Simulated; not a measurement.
Species: the meitnerium ion Mt+. Configuration: [Rn] 5f14 6d7 7s1 (not the ground configuration).

Method: scalar-relativistic Kohn-Sham, PBEsol, spin-unpolarised, spherical densities, point nucleus; computed with a radial shooting solver on a logarithmic mesh with Libxc functionals.

Energy parts (eV):
total: -1188918.93
kinetic: 1560411.40
electron-nucleus: -3157693.52
Hartree: 425759.93
exchange-correlation: -17396.73

Orbitals (lengths in bohr, moments of r in powers of bohr):
orbital  occ.  eigenvalue (eV)      <r>
1s          2        -179591.5  0.01026
2s          2        -36083.61  0.04312
2p          6        -27453.20  0.04307
3s          2        -9592.297   0.1124
3p          6        -7285.028   0.1217
3d         10        -5838.777   0.1120
4s          2        -2697.484   0.2402
4p          6        -1952.017   0.2684
4d         10        -1401.384   0.2771
4f         14        -878.1696   0.2640
5s          2        -682.4710   0.4769
5p          6        -436.9752   0.5509
5d         10        -239.4250   0.6252
6s          2        -121.7296   0.9951
6p          6         -59.1345    1.259
5f         14         -58.3659   0.7758
7s          1         -15.8841    2.538
6d          7         -14.1209    1.909

The highest occupied level is 6d at -14.121 eV. Summed over all electrons, <r^2> = 69.57 bohr^2, which gives a Langevin (diamagnetic) susceptibility term of -55.1 x 10^-6 cm^3/mol.

Timing: the run behind this took 0.34 s of wall time on one thread (processor not recorded).
